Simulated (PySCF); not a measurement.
Gas-phase XPS of (HMg-mu-Me)2, computed

Species: (HMg-mu-Me)2, C2H8Mg2.
Cartesian coordinates in Å at the PBE0-D3(BJ)/def2-SVP level; atoms count from 1:
```
atom  x, y, z in Å
Mg1   -0.084    1.254    0.547
H2    -0.232    2.791    1.274
C3    -1.688   -0.328    0.509
Mg4    0.087   -1.258   -0.539
H5     0.263   -2.826   -1.190
C6     1.682    0.334   -0.525
H7    -1.798   -0.483    1.600
H8    -2.187   -1.212    0.066
H9    -2.392    0.491    0.259
H10    2.445   -0.203    0.071
H11    2.021    1.389   -0.495
H12    1.883    0.051   -1.577
```

The calculation used delta-SCF UKS SCAN, pcX-2 on the ionised atom, pcseg-1 elsewhere, spin-free X2C in PySCF 2.14.0. Vertical ΔSCF values, vacuum level as zero.

Q: List the computed XPS lines with their assignment.

A: 
```csv
atom(s),environment,level,binding energy (eV),count
Mg1/Mg4,magnesium bonded to 2 C and H,Mg 1s,1310.67,2
C3/C6,carbon bonded to 2 Mg and 3 H,C 1s,289.95,2
```

Q: Give the binding energy of Mg 1s of Mg1/Mg4 in hartree and in kJ/mol.

A: 1310.67 eV = 48.1662 Eh = 126460 kJ/mol.

Q: Which photon wavelength matches the Mg 1s of Mg1/Mg4 threshold?

A: λ = hc/E = 12398.42 eV Å / 1310.67 eV = 9.460 Å.

The first atom of each set that the bonding makes equivalent was ionised and stands for the set. Geometry: PBE0-D3(BJ)/def2-SVP; no solvent, vibrations or thermal averaging.

Timing: the PySCF run behind this (12 atoms in its input) took 8.3 s on one thread (processor not recorded).
